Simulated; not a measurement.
Reactions of CH$_{7}$AsSi (`C[SiH2][AsH2]`).

Computed with an electronic-structure code on PBE0-D4/def2-TZVP structures; ΔE is electronic, products minus reactants. CCSD(T)/CBS is the MP2 limit (def2-TZVPP, def2-QZVPP) plus CCSD(T) − MP2 in def2-TZVPP, frozen cores. This one scheme is used for every species. DFT in def2-TZVPP. Elements past krypton have def2 core potentials. For As, Se, Sn outer-core shells are correlated without core-valence functions, which leaves a few kJ/mol of doubt a bond. Scalar relativity is left out up to krypton. Each species was taken in one conformer, which may not be the lowest.

```csv
reaction,PBE0-D4 (kcal/mol),PBE-D4 (kcal/mol),CCSD/CBS(def2) (kcal/mol),CCSD(T)/CBS(def2) (kcal/mol)
`C[SiH2][AsH2]` + `CN(C)[SiH3]` → `CN([SiH3])[AsH2]` + `C[SiH2]C`,0.3,0.3,-1.8,-2.0
`C[SiH2][AsH2]` + `[SiH3]NBS` → `C[SiH2]BS` + `[SiH3]N[AsH2]`,44.7,43.6,44.6,44.4
`C[SiH2][AsH2]` + `O[Si]Cl` → `C[SiH2][AsH]O` + `[SiH]Cl`,48.9,47.7,49.2,49.2
`C[SiH2][AsH2]` + `[SiH3][SeH]` → arsine + `C[SiH2][SiH2][SeH]`,4.7,4.0,6.4,6.2
`C[SiH2][AsH2]` + `O[SiH2]C[SiH](O)F` → `O[SiH2]C[AsH2]` + `C[SiH2][SiH](O)F`,23.5,22.1,24.1,24.0
`C[SiH2][AsH2]` + `F[CH2][SnH2][F]` → `[F][SnH2][AsH2]` + `C[SiH2]CF`,-10.3,-10.1,-10.7,-10.4
`C[SiH2][AsH2]` + `C=CSC` → `C=C[SiH2][AsH2]` + `CSC`,4.1,4.7,2.6,2.9
`C[SiH2][AsH2]` + `OC(F)(F)[SiH3]` → `C[SiH]([SiH3])[AsH2]` + `OC(F)F`,-12.1,-11.5,-9.2,-9.5
`C[SiH2][AsH2]` + `C[SiH](F)N[SiH3]` → `[SiH3]N[AsH2]` + `C[SiH2][SiH](C)F`,35.4,33.6,37.4,37.3
`C[SiH2][AsH2]` + `C[Se]BCl` → `C[Se][AsH2]` + `C[SiH2]BCl`,23.6,23.4,23.5,24.1
```

Largest T1 diagnostic: 0.014, for `C[SiH2]BS`.

Wall times of runs on species here (3 to 14 atoms): PBE-D4/def2-TZVPP single point (30 runs), 0.35 to 5.5 s each on 2 to 4 threads, plus one NVIDIA H100 GPU for one of the runs; PBE0-D4/def2-TZVP vibrational analysis (21 runs), 4.7 s to 4.6 min each on 2 to 4 threads. They ran on various AMD EPYC, Arm Neoverse and Intel Xeon processors (where recorded). Some hosts and some GPUs were shared, so the times are rough. The program was a development build.
